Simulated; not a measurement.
Reactions of C₂H₄F₂Si, SMILES `FC1[SiH2]C1F`.

Computed with an electronic-structure code on PBE0-D4/def2-TZVP structures; ΔE is electronic, products minus reactants. CCSD(T)/CBS adds triple-zeta CCSD(T) − MP2 to the extrapolated MP2 energy (def2 sets, frozen cores). This one scheme is used for every species, atoms too. Functionals use def2-TZVPP. No spin–orbit coupling; open shells (•) take unrestricted orbitals. Spin–orbit coupling would lower the free atoms: a little for C, F, Si. One conformer a species, not always the lowest.

| reaction | CCSD(T)/CBS(def2) (eV) |
| --- | --- |
| `F[C@H]1[SiH2][C@@H]1F` → `F[C@H]1C[Si@@H]1F` | ? |
| `F[C@H]1[SiH2][C@@H]1F` → `C=C[SiH](F)F` | -5.62 |
| `F[C@H]1[SiH2][C@@H]1F` + HCl → `F[C@H]1[SiH2][C@@H]1Cl` + H–F | -0.41 |
| `F[C@H]1[SiH2][C@@H]1F` + H₂ → `FC1C[SiH2]1` + H–F | -1.35 |
| `F[C@H]1[SiH2][C@@H]1F` → 2 C• + 2 F• + 4 H• + Si• | ? |
| `F[C@H]1[SiH2][C@@H]1F` → `FC1(F)C[SiH2]1` | -0.47 |

**Question.** Fill in the missing values. (An estimate is asked.)

**Answer.** The program gave: `F[C@H]1[SiH2][C@@H]1F` → `F[C@H]1C[Si@@H]1F`: -2.39 eV; `F[C@H]1[SiH2][C@@H]1F` → 2 C• + 2 F• + 4 H• + Si•: +33.32 eV.

Largest T1 diagnostic: 0.013, for `F[C@H]1[SiH2][C@@H]1F`.

Wall-clock times of runs on species here (2 to 9 atoms): PBE0-D4/def2-TZVPP single point (9 runs), 0.05 to 4.4 s each; PBE0-D4/def2-TZVP vibrational analysis (9 runs), 0.15 s to 3.5 min each. They ran on 2 to 4 threads of various Arm Neoverse and Intel Xeon processors (where recorded). Some hosts were shared, so the times are rough. The program was a development build.
